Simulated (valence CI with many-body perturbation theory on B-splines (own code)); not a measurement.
## Lv¹⁰³⁺: electric-dipole lines

Computed by valence CI with perturbative core correlation (CI+MBPT): three valence electrons over a frozen Dirac-Fock core [Ne], a basis of 11 s, 11 p, 9 d, 7 f, 5 g, 2 h, 1 i functions for each j, with the one-electron correlation potential Σ1 (screened to all orders), the two-electron term Σ2, the three-electron term Σ3, Breit, model QED; selected single and double excitations, second order for the rest (own B-spline code, finite nucleus).

The last digits are not significant, and no measured levels were compared; by estimate large intervals hold to a few tenths of a per cent, small ones and those within an open d or f shell to about a per cent. The start configuration was taken from a lighter ion of the sequence.

Lines 201 to 250 of 264 in falling wavelength, among levels below 9517.8 eV, chosen from the strongest by gf and those to the six lowest levels. Wavelengths and rates use the calculated energies. Electric multipoles are in the length gauge, E1 and E2 with the static RPA response of the core. Weak lines are less certain than strong ones. Lines between different terms over intervals too small for the method are left out, as are lines whose strength nearly cancels. The highest levels of a list are the least certain.

Levels are named by their leading jj configuration (3d3/2^4 stands for four electrons in 3d with j = 3/2), which in mixed levels can hold well under half, so a name can repeat and another be missing. Letters in brackets count levels of one name in rising energy.

| λ vac (Å) | Upper | Lower | A (s⁻¹) | S (a.u.) with core polarisation | S without |
| --- | --- | --- | --- | --- | --- |
| 2.963 | (3s 3p3/2 3d3/2) J=5/2 [b] | (3s 3p1/2 3p3/2) J=5/2 | 5.99e+13 | 4.61e-03 | 4.66e-03 |
| 2.962 | (3s 3d3/2^2) J=3/2 | (3s 3p1/2 3d3/2) J=3/2 [a] | 5.74e+13 | 2.95e-03 | 2.98e-03 |
| 2.950 | (3s 3p3/2 3d3/2) J=3/2 [b] | (3s 3p1/2 3p3/2) J=3/2 [a] | 9.22e+12 | 4.67e-04 | 4.72e-04 |
| 2.942 | (3s 3d3/2^2) J=5/2 | (3s 3p1/2 3d3/2) J=3/2 [a] | 9.00e+12 | 6.79e-04 | 6.86e-04 |
| 2.939 | (3s 3p3/2 3d3/2) J=5/2 [b] | (3s 3p1/2 3p3/2) J=3/2 [a] | 2.47e+12 | 1.86e-04 | 1.88e-04 |
| 2.927 | (3s 3p3/2 3d3/2) J=1/2 [c] | (3s 3p1/2 3p3/2) J=3/2 [a] | 2.46e+11 | 6.09e-06 | 6.15e-06 |
| 2.638 | (3p1/2 3p3/2 3d3/2) J=5/2 [a] | (3s^2 3p3/2) J=3/2 | 4.10e+10 | 2.23e-06 | 2.26e-06 |
| 2.630 | (3s 3p3/2 3d5/2) J=5/2 [a] | (3s 3p1/2 3p3/2) J=3/2 [b] | 4.11e+11 | 2.21e-05 | 2.24e-05 |
| 2.629 | (3p1/2 3p3/2 3d3/2) J=3/2 [a] | (3s^2 3p3/2) J=3/2 | 3.23e+09 | 1.16e-07 | 1.18e-07 |
| 2.616 | (3s 3p3/2 3d5/2) J=3/2 [a] | (3s 3p1/2 3p3/2) J=3/2 [b] | 7.03e+11 | 2.49e-05 | 2.51e-05 |
| 2.614 | (3p1/2 3d3/2^2) J=5/2 | (3s 3p1/2 3p3/2) J=3/2 [b] | 2.43e+11 | 1.28e-05 | 1.30e-05 |
| 2.614 | (3s 3p3/2 3d5/2) J=5/2 [a] | (3s 3p1/2 3p3/2) J=5/2 | 1.05e+12 | 5.57e-05 | 5.63e-05 |
| 2.607 | (3p1/2^2 3d3/2) J=3/2 | (3s^2 3p1/2) J=1/2 | 1.58e+11 | 5.54e-06 | 5.63e-06 |
| 2.606 | (3s 3p3/2 3d5/2) J=7/2 [a] | (3s 3p1/2 3p3/2) J=5/2 | 6.72e+11 | 4.70e-05 | 4.76e-05 |
| 2.603 | (3s 3p1/2 3d5/2) J=3/2 | (3s 3p1/2^2) J=1/2 | 2.80e+12 | 9.75e-05 | 9.86e-05 |
| 2.600 | (3s 3p3/2 3d5/2) J=3/2 [a] | (3s 3p1/2 3p3/2) J=5/2 | 1.78e+10 | 6.17e-07 | 6.25e-07 |
| 2.598 | (3p1/2 3d3/2^2) J=5/2 | (3s 3p1/2 3p3/2) J=5/2 | 3.09e+10 | 1.60e-06 | 1.62e-06 |
| 2.597 | (3p1/2 3p3/2 3d3/2) J=3/2 [b] | (3s^2 3p3/2) J=3/2 | 7.09e+10 | 2.45e-06 | 2.49e-06 |
| 2.596 | (3p1/2 3p3/2 3d3/2) J=5/2 [b] | (3s^2 3p3/2) J=3/2 | 2.72e+11 | 1.41e-05 | 1.43e-05 |
| 2.595 | (3s 3p3/2 3d5/2) J=5/2 [a] | (3s 3p1/2 3p3/2) J=3/2 [a] | 7.50e+09 | 3.88e-07 | 3.92e-07 |
| 2.595 | (3s 3p3/2 3d5/2) J=1/2 | (3s 3p1/2 3p3/2) J=3/2 [b] | 7.98e+11 | 1.38e-05 | 1.39e-05 |
| 2.592 | (3p1/2 3p3/2 3d3/2) J=1/2 [b] | (3s^2 3p3/2) J=3/2 | 1.03e+11 | 1.77e-06 | 1.80e-06 |
| 2.586 | (3s 3p3/2 3d5/2) J=7/2 [b] | (3s 3p1/2 3p3/2) J=5/2 | 9.52e+11 | 6.50e-05 | 6.57e-05 |
| 2.583 | (3s 3p3/2 3d5/2) J=5/2 [b] | (3s 3p1/2 3p3/2) J=3/2 [b] | 6.62e+11 | 3.38e-05 | 3.41e-05 |
| 2.582 | (3s 3p3/2 3d5/2) J=3/2 [a] | (3s 3p1/2 3p3/2) J=3/2 [a] | 4.27e+11 | 1.45e-05 | 1.47e-05 |
| 2.580 | (3p1/2 3d3/2^2) J=5/2 | (3s 3p1/2 3p3/2) J=3/2 [a] | 2.28e+10 | 1.16e-06 | 1.17e-06 |
| 2.573 | (3s 3d3/2^2) J=3/2 | (3s^2 3p3/2) J=3/2 | 6.43e+10 | 2.16e-06 | 2.19e-06 |
| 2.569 | (3s 3p3/2 3d5/2) J=3/2 [b] | (3s 3p1/2 3p3/2) J=5/2 | 5.75e+11 | 1.92e-05 | 1.94e-05 |
| 2.567 | (3s 3p3/2 3d5/2) J=5/2 [b] | (3s 3p1/2 3p3/2) J=5/2 | 2.36e+11 | 1.18e-05 | 1.20e-05 |
| 2.567 | (3p1/2 3d3/2^2) J=1/2 | (3s 3p1/2 3p3/2) J=3/2 [b] | 3.58e+10 | 5.98e-07 | 6.13e-07 |
| 2.564 | (3p1/2 3d3/2^2) J=3/2 | (3s 3p1/2 3p3/2) J=3/2 [b] | 1.45e+11 | 4.82e-06 | 4.89e-06 |
| 2.558 | (3s 3d3/2^2) J=5/2 | (3s^2 3p3/2) J=3/2 | 7.14e+10 | 3.54e-06 | 3.57e-06 |
| 2.552 | (3s 3p3/2 3d5/2) J=3/2 [b] | (3s 3p1/2 3p3/2) J=3/2 [a] | 1.64e+10 | 5.37e-07 | 5.42e-07 |
| 2.550 | (3s 3p3/2 3d5/2) J=5/2 [b] | (3s 3p1/2 3p3/2) J=3/2 [a] | 1.67e+11 | 8.18e-06 | 8.28e-06 |
| 2.549 | (3p1/2 3d3/2^2) J=3/2 | (3s 3p1/2 3p3/2) J=5/2 | 3.07e+09 | 1.01e-07 | 1.02e-07 |
| 2.540 | (3s 3d3/2^2) J=1/2 | (3s^2 3p3/2) J=3/2 | 3.92e+09 | 6.34e-08 | 6.33e-08 |
| 2.532 | (3p1/2 3d3/2^2) J=3/2 | (3s 3p1/2 3p3/2) J=3/2 [a] | 3.32e+09 | 1.06e-07 | 1.07e-07 |
| 2.301 | (3p1/2 3p3/2 3d5/2) J=5/2 [a] | (3s^2 3p3/2) J=3/2 | 1.97e+09 | 7.10e-08 | 7.19e-08 |
| 2.285 | (3p1/2 3d3/2 3d5/2) J=3/2 | (3s 3p1/2 3p3/2) J=3/2 [b] | 3.53e+09 | 8.32e-08 | 8.43e-08 |
| 2.283 | (3p1/2 3p3/2 3d5/2) J=1/2 | (3s^2 3p3/2) J=3/2 | 7.68e+09 | 9.03e-08 | 9.14e-08 |
| 2.280 | (3p1/2 3d3/2 3d5/2) J=7/2 | (3s 3p1/2 3p3/2) J=5/2 | 1.84e+10 | 8.62e-07 | 8.73e-07 |
| 2.278 | (3s 3d3/2 3d5/2) J=5/2 [a] | (3s^2 3p3/2) J=3/2 | 1.91e+09 | 6.69e-08 | 6.80e-08 |
| 2.273 | (3p1/2 3d3/2 3d5/2) J=3/2 | (3s 3p1/2 3p3/2) J=5/2 | 7.16e+09 | 1.66e-07 | 1.68e-07 |
| 2.264 | (3p1/2 3d3/2 3d5/2) J=5/2 | (3s 3p1/2 3p3/2) J=3/2 [a] | 1.31e+10 | 4.51e-07 | 4.57e-07 |
| 2.259 | (3p1/2 3d3/2 3d5/2) J=3/2 | (3s 3p1/2 3p3/2) J=3/2 [a] | 6.65e+09 | 1.51e-07 | 1.53e-07 |
| 2.258 | (3s 3d3/2 3d5/2) J=5/2 [b] | (3s^2 3p3/2) J=3/2 | 1.61e+10 | 5.49e-07 | 5.56e-07 |
| 2.256 | (3p1/2 3d3/2 3d5/2) J=1/2 | (3s 3p1/2 3p3/2) J=3/2 [a] | 3.42e+10 | 3.88e-07 | 3.92e-07 |
| 2.251 | (3s 3d3/2 3d5/2) J=3/2 [b] | (3s^2 3p3/2) J=3/2 | 1.44e+10 | 3.24e-07 | 3.28e-07 |
| 2.245 | (3s 3d3/2 3d5/2) J=1/2 | (3s^2 3p3/2) J=3/2 | 5.65e+10 | 6.31e-07 | 6.37e-07 |
| 1.598 | (3p1/2 3p3/2^2) J=3/2 | (3s 3p1/2^2) J=1/2 | 9.54e+09 | 7.68e-08 | 7.73e-08 |

Cost: the calculation behind this took 1.8 min on one thread of Intel Xeon at 2.6 GHz (Ice Lake). The host was shared with other jobs, which can slow a run.
